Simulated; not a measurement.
Reaction (ligand exchange at a Ga–C bond): `C[CH](F)[GaH2]` + `[NH2][Ga]([F])[F]` → `[F][Ga]([F])[NH][GaH2]` + `CCF`

Calculated with an electronic-structure code (gas phase, PBE0-D4/def2-TZVP geometries, no zero-point term in ΔE). CCSD(T)/CBS adds triple-zeta CCSD(T) − MP2 to the extrapolated MP2 energy (def2 sets, frozen cores). Functionals use def2-TZVPP. B3LYP here is the variant with VWN-RPA as its local correlation; programs differ in this. For Ga outer-core shells are correlated without core-valence functions, which leaves a few kJ/mol of doubt a bond. Scalar relativity is left out up to krypton. Each species was taken in one conformer, which may not be the lowest.

`C[CH](F)[GaH2]`:

Z-matrix (Å, degrees):
```
C
C 1 1.503
H 1 1.094 2 111.1
H 1 1.092 2 111.6 3 121.2
H 1 1.094 2 109.7 3 -119.2
F 2 1.420 1 108.7 3 -57.1
Ga 2 2.006 1 117.2 3 -170.4
H 2 1.094 1 110.5 3 58.5
H 7 1.571 2 117.6 1 35.7
H 7 1.570 2 120.9 1 -148.7
```

`[NH2][Ga]([F])[F]`:

Cartesian coordinates in Å:
```
N -0.464 0.616 0.689
Ga 0.405 -0.389 -0.511
F 1.629 -1.536 -0.054
F 0.151 -0.224 -2.223
H -0.437 0.394 1.669
H -1.284 1.139 0.430
```

`[F][Ga]([F])[NH][GaH2]`:

Z-matrix (Å, degrees):
```
Ga
F 1 1.740
N 1 1.801 2 122.5
F 1 1.742 2 114.1 3 180.0
Ga 3 1.844 1 129.1 2 0.2
H 3 1.011 1 113.9 2 -179.9
H 5 1.556 3 115.9 1 -0.1
H 5 1.560 3 115.5 1 179.9
```

`CCF`:

Z-matrix (Å, degrees):
```
C
C 1 1.504
H 1 1.092 2 110.8
H 1 1.093 2 109.9 3 119.7
H 1 1.091 2 110.8 3 -120.6
F 2 1.386 1 110.1 3 60.3
H 2 1.094 1 111.6 3 179.4
H 2 1.094 1 111.6 3 -58.8
```

Task: Is it downhill or uphill in electronic energy at CCSD(T)/CBS, and by how much? (Estimate.)

Result: the program gave: Downhill: ΔE = -104.7 kJ/mol.

Task: What do these levels give: LDA (SPW92), revPBE-D4, B3LYP-D4, CAM-B3LYP-D4, B2PLYP, BLYP, B3LYP, BHLYP, RPA@PBE/def2-TZVPP, MP2/def2-SVP, CCSD/def2-SVP, MP2/def2-TZVPP? (An estimate is asked.)

Result: The calculation gave: LDA (SPW92) -95.6, revPBE-D4 -93.0, B3LYP-D4 -101.1, CAM-B3LYP-D4 -102.4, B2PLYP -106.1, BLYP -97.5, B3LYP -100.8, BHLYP -106.1, RPA@PBE/def2-TZVPP -106.2, MP2/def2-SVP -118.5, CCSD/def2-SVP -115.3, MP2/def2-TZVPP -111.4 kJ/mol.

Task: What do rigid-rotor, harmonic-oscillator terms from PBE0-D4/def2-TZVP frequencies (298.15 K, 1 bar) make of the CCSD(T)/CBS value? (Best estimate.)

Result: Computed: ΔZPE = +6.1 kJ/mol, ΔH = -100.2 kJ/mol, ΔS = -15 J/(mol·K), ΔG = -95.7 kJ/mol.

Largest T1 diagnostic among the species: 0.014.

From BLYP to BHLYP (50 % exact exchange), in def2-TZVPP and without D4, ΔE moves by −8.6 kJ/mol. Leaving LDA and LC-ωPBE aside and taking each functional with its dispersion term where it has one, the values, not all of them listed here, spread over 15.0 kJ/mol, from BHLYP-D4 to revPBE-D4. At CCSD(T), def2-SVP lies −11.3 kJ/mol from the extrapolated value and def2-TZVPP −3.2 kJ/mol.

Wall times of runs on species here (6 to 10 atoms): revPBE-D4/def2-TZVPP single point (4 runs), 1.3 to 1.9 s each on 2 to 4 threads; LC-wPBE/def2-TZVPP single point (2 runs), 2.2 to 2.6 s each on 4 threads; BHLYP-D4/def2-TZVPP single point (4 runs), 1.6 to 3.6 s each on 2 to 4 threads; B3LYP-D4/def2-TZVPP single point (4 runs), 2 to 4.8 s each on 2 to 4 threads; PBE0-D4/def2-TZVP relaxation (4 runs), 9.5 to 51 s each on 2 to 4 threads; PBE0-D4/def2-TZVP vibrational analysis (4 runs), 30 s to 2.3 min each on 2 to 4 threads. They ran on Arm Neoverse V1 or Arm Neoverse V2 (where recorded). Some hosts were shared, so the times are rough. The program was a development build.
